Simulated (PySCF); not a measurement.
**Frontier orbitals and the lowest excitations**

(F3Sn)2NMe, CH3F6NSn2.
Cartesian coordinates in Å at the PBE0-D3(BJ)/def2-SVP level; atoms count from 1:
```
atom  x, y, z in Å
Sn1    1.880   -0.226   -0.216
F2     3.229    1.122   -0.206
F3     2.863   -1.834    0.081
F4     1.053   -0.274   -2.016
N5     0.029    0.071    0.406
C6    -0.488    0.183    1.763
Sn7   -1.171    0.040   -1.243
F8    -1.455   -1.629   -2.128
F9    -1.119    1.517   -2.453
F10   -2.843    0.319   -0.321
H11   -0.351   -0.744    2.344
H12   -1.569    0.380    1.701
H13   -0.028    1.021    2.310
```

Computed, not measured: TDDFT CAM-B3LYP/def2-SVPD, vertical, gas phase, core orbitals frozen in the response, def2 core potentials past Kr (PySCF 2.14.0, density-fitted response routines). Spin–orbit coupling is left out.

Kohn–Sham orbitals with the atoms that hold most of them (Löwdin shares over 4%, at most four atoms; ? is withheld):

| orbital | ε (eV) | atoms |
| --- | --- | --- |
| HOMO-3 | -13.06 | F10 76%, F8 10%, F9 6% |
| HOMO-2 | -13.05 | F10 66%, F9 18%, F8 14% |
| HOMO-1 | -11.96 | ? |
| HOMO | -10.34 | N5 60%, C6 15%, H11 6%, Sn1 5% |
| LUMO | -3.15 | ? |
| LUMO+1 | -1.43 | Sn7 29%, N5 16%, F9 12%, F8 12% |
| LUMO+2 | -0.51 | Sn1 40%, F4 13%, F3 10%, F2 10% |

Give the leading atoms of the LUMO.

Sn1 (bonded to 3 F and N) 34%; N5 (bonded to C and 2 Sn) 14%; F3 (bonded to Sn) 13%; F2 (bonded to Sn) 13%. By element: tin 34% or more, fluorine 26% or more, nitrogen 14%.

Give the leading atoms of the HOMO-1.

N5 (bonded to C and 2 Sn) 31%; C6 (bonded to N and 3 H) 18%; H12 (bonded to C) 9%; Sn1 (bonded to 3 F and N) 7%.

The HOMO–LUMO gap is 7.19 eV. Where does the response calculation put the lowest singlet, and from which orbitals?

S1 is at 3.64 eV (f = 0.0088), 3.55 eV below the gap, made of HOMO→LUMO (97%). Without the coupling terms of the response equations the lowest excitation would equal the gap.

One configuration dominates each of S1, S2 and S3. Which, and how do the shares of the two leading atoms of either orbital change from the occupied to the empty one?

- S1 (3.64 eV, f 0.0088), HOMO→LUMO (97%): N5 60% → 14%, C6 15% → at most 14%, Sn1 5% → 34%
- S2 (5.31 eV, f 0.0045), HOMO→LUMO+1 (95%): N5 60% → 16%, C6 15% → at most 13%, Sn7 at most 5% → 29%
- S3 (5.75 eV, f 0.179), HOMO-1→LUMO (94%): N5 31% → 14%, C6 18% → at most 14%, Sn1 7% → 34%

Löwdin shares depend on the basis, the more so with diffuse functions.

The TDDFT CAM-B3LYP/def2-SVPD run behind this (13 atoms in its input) took 3.8 min (wall time) on one thread of Arm Neoverse V2, with a peak memory of 1.8 GiB. The host was shared with other jobs, which can slow a run.
